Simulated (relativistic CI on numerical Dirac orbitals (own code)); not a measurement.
# Calculated levels, Cn XLV

Method of calculation: Dirac-Coulomb-Breit CI, KLI orbitals optimised for each configuration, a model potential for QED, unscaled Slater integrals (own radial code, finite nucleus).

Configuration list (outside the closed core [Kr] 4d10 4f14): 5s²5p⁶, 5s²5p⁵5d, 5s²5p⁵5f, 5s5p⁶5d, 5s²5p⁵5g, 5s5p⁶5f, 5s²5p⁵6s, 5s5p⁶5g, 5p⁶5d², 5p⁵5d³, 5p⁵5d²5f, 5p⁵5d²5g, 5p⁵5d²6s. Double excitations out of closed p, d and f shells are left out; levels of such configurations are missing from the list, as are those of other unlisted configurations, and high levels can miss mixing partners.

| No. | Configuration | Term | J | E (Ry) | % | Next component (%) | Lifetime (s) | jj configuration (%) |
| --- | --- | --- | --- | --- | --- | --- | --- | --- |
| 1 | 5s²5p⁶ | ¹S | 0 | 0.0000 | 100 |  |  | closed (100) |
| 2 | 5s²5p⁵5d | ³P° | 0 | 11.8315 | 100 |  |  | 5p3/2^3 5d3/2 (100) |
| 3 | 5s²5p⁵5d | ³P° | 1 | 12.2159 | 66 | 32 ³D° | 3.92e-11 | 5p3/2^3 5d3/2 (97) |
| 4 | 5s²5p⁵5d | ³F° | 3 | 12.3408 | 55 | 38 ¹F° | 1.02e-02 | 5p3/2^3 5d3/2 (100) |
| 5 | 5s²5p⁵5d | ³D° | 2 | 12.4279 | 54 | 19 ³F° | 7.04e-03 | 5p3/2^3 5d3/2 (100) |
| 6 | 5s²5p⁵5d | ³F° | 4 | 15.2108 | 100 |  | 2.91e-06 | 5p3/2^3 5d5/2 (100) |
| 7 | 5s²5p⁵5d | ¹D° | 2 | 15.3791 | 47 | 42 ³P° | 2.05e-06 | 5p3/2^3 5d5/2 (100) |
| 8 | 5s²5p⁵5d | ³D° | 3 | 15.7250 | 70 | 28 ¹F° | 1.96e-06 | 5p3/2^3 5d5/2 (100) |
| 9 | 5s²5p⁵5d | ¹P° | 1 | 16.9712 | 58 | 22 ³D° | 3.98e-13 | 5p3/2^3 5d5/2 (97) |
| 10 | 5s²5p⁵5f | ³D | 1 | 30.8591 | 99 | 1 5s5p⁶5d ³D | 6.43e-13 | 5p3/2^3 5f5/2 (99) |
| 11 | 5s²5p⁵5f | ³D | 2 | 31.2284 | 64 | 35 ³F | 5.94e-13 | 5p3/2^3 5f5/2 (89) |
| 12 | 5s²5p⁵5f | ³G | 4 | 31.2877 | 55 | 40 ¹G | 5.33e-13 | 5p3/2^3 5f5/2 (100) |
| 13 | 5s²5p⁵5d | ³F° | 2 | 31.3154 | 74 | 21 ¹D° | 4.55e-09 | 5p1/2 5p3/2^4 5d3/2 (100) |
| 14 | 5s²5p⁵5f | ³F | 3 | 31.4686 | 53 | 22 ³G | 5.19e-13 | 5p3/2^3 5f5/2 (99) |
| 15 | 5s²5p⁵5f | ³G | 5 | 31.9615 | 100 |  | 7.27e-13 | 5p3/2^3 5f7/2 (100) |
| 16 | 5s²5p⁵5f | ¹F | 3 | 32.1495 | 47 | 40 ³D | 7.54e-13 | 5p3/2^3 5f7/2 (99) |
| 17 | 5s²5p⁵5f | ³F | 4 | 32.4076 | 70 | 26 ¹G | 7.09e-13 | 5p3/2^3 5f7/2 (100) |
| 18 | 5s²5p⁵5d | ³D° | 1 | 32.4482 | 45 | 41 ¹P° | 1.06e-13 | 5p1/2 5p3/2^4 5d3/2 (99) |
| 19 | 5s²5p⁵5f | ¹D | 2 | 32.6429 | 64 | 20 ³F | 8.12e-13 | 5p3/2^3 5f7/2 (89) |
| 20 | 5s²5p⁵5d | ³P° | 2 | 34.4985 | 46 | 37 ³D° | 4.31e-09 | 5p1/2 5p3/2^4 5d5/2 (100) |
| 21 | 5s²5p⁵5d | ³F° | 3 | 34.6372 | 43 | 34 ¹F° | 4.29e-09 | 5p1/2 5p3/2^4 5d5/2 (100) |
| 22 | 5s²5p⁵6s | ³P° | 2 | 38.2192 | 100 |  | 1.01e-09 | 5p3/2^3 6s (100) |
| 23 | 5s²5p⁵6s | ¹P° | 1 | 38.3985 | 66 | 34 ³P° | 1.70e-13 | 5p3/2^3 6s (100) |
| 24 | 5s5p⁶5d | ³D | 1 | 40.5492 | 99 | 1 5s²5p⁵5f ³D | 1.15e-13 | 5s 5d3/2 (99) |
| 25 | 5s5p⁶5d | ³D | 2 | 40.7268 | 68 | 31 ¹D | 1.27e-13 | 5s 5d3/2 (98) |
| 26 | 5s5p⁶5d | ³D | 3 | 43.5525 | 99 | 1 5s²5p⁵5f ³F | 1.32e-13 | 5s 5d5/2 (99) |
| 27 | 5s5p⁶5d | ¹D | 2 | 44.0254 | 69 | 31 ³D | 1.31e-13 | 5s 5d5/2 (99) |
| 28 | 5s²5p⁵5g | ³F° | 2 | 47.0149 | 99 |  | 9.68e-13 | 5p3/2^3 5g7/2 (99) |
| 29 | 5s²5p⁵5g | ³F° | 3 | 47.2499 | 75 | 20 ³G° | 9.89e-13 | 5p3/2^3 5g7/2 (57) |
| 30 | 5s²5p⁵5g | ³H° | 5 | 47.3028 | 55 | 42 ¹H° | 9.00e-13 | 5p3/2^3 5g7/2 (100) |
| 31 | 5s²5p⁵5g | ³H° | 6 | 47.3259 | 100 |  | 1.01e-12 | 5p3/2^3 5g9/2 (100) |
| 32 | 5s²5p⁵5g | ³G° | 4 | 47.5223 | 61 | 30 ³F° | 9.41e-13 | 5p3/2^3 5g7/2 (53) |
| 33 | 5s²5p⁵5g | ¹G° | 4 | 47.5892 | 65 | 19 ³H° | 9.39e-13 | 5p3/2^3 5g9/2 (53) |
| 34 | 5s²5p⁵5g | ³G° | 5 | 47.7489 | 70 | 25 ¹H° | 9.84e-13 | 5p3/2^3 5g9/2 (100) |
| 35 | 5s²5p⁵5g | ¹F° | 3 | 47.7620 | 61 | 38 ³G° | 1.02e-12 | 5p3/2^3 5g9/2 (57) |
| 36 | 5s²5p⁵5f | ³G | 3 | 50.3878 | 73 | 19 ¹F | 5.30e-13 | 5p1/2 5p3/2^4 5f5/2 (100) |
| 37 | 5s²5p⁵5f | ³F | 2 | 50.8388 | 44 | 35 ¹D | 5.04e-13 | 5p1/2 5p3/2^4 5f5/2 (100) |
| 38 | 5s²5p⁵5f | ³D | 3 | 51.3380 | 53 | 30 ³F | 5.75e-13 | 5p1/2 5p3/2^4 5f7/2 (99) |
| 39 | 5s²5p⁵5f | ³G | 4 | 51.3548 | 41 | 34 ¹G | 7.31e-13 | 5p1/2 5p3/2^4 5f7/2 (100) |
| 40 | 5s²5p⁵6s | ³P° | 0 | 57.4616 | 100 |  | 7.94e-10 | 5p1/2 5p3/2^4 6s (100) |
| 41 | 5s²5p⁵6s | ³P° | 1 | 57.5279 | 66 | 34 ¹P° | 6.02e-13 | 5p1/2 5p3/2^4 6s (100) |
| 42 | 5s5p⁶5f | ³F° | 2 | 59.6014 | 99 |  | 1.04e-13 | 5s 5f5/2 (99) |
| 43 | 5s5p⁶5f | ³F° | 3 | 59.6540 | 73 | 26 ¹F° | 1.06e-13 | 5s 5f5/2 (96) |
| 44 | 5s5p⁶5f | ³F° | 4 | 60.3392 | 99 | 1 5s²5p⁵5g ³G° | 1.14e-13 | 5s 5f7/2 (99) |
| 45 | 5s5p⁶5f | ¹F° | 3 | 60.6597 | 73 | 26 ³F° | 1.11e-13 | 5s 5f7/2 (97) |

Energies count from the lowest computed level; ° marks odd parity; lifetimes are radiative, by E1, M1, E2, M2, E3 decay to levels of this space only; some are left blank where a channel outside the calculation adds to the decay or the decay crosses a small, uncertain gap. Filled j subshells are mostly left out of the jj labels.

The mean weight of the leading LS term, summed over parents, in these 45 levels is 71 %, and that of the leading jj configuration (from the same eigenvectors) 95 %, so jj coupling describes them better and the LS labels are nominal.

At this charge energies of transitions that change n are usually good to better than 1 %, and those within a shell (Δn = 0) to a few per cent.

LS names give the leading component of a level, which can be under half, so a name can repeat, a term be missing and a line seem to break the LS rules.

The run behind this took 1.1 s on one thread of AMD EPYC 9R45 (Zen 5). The host was shared with other jobs.
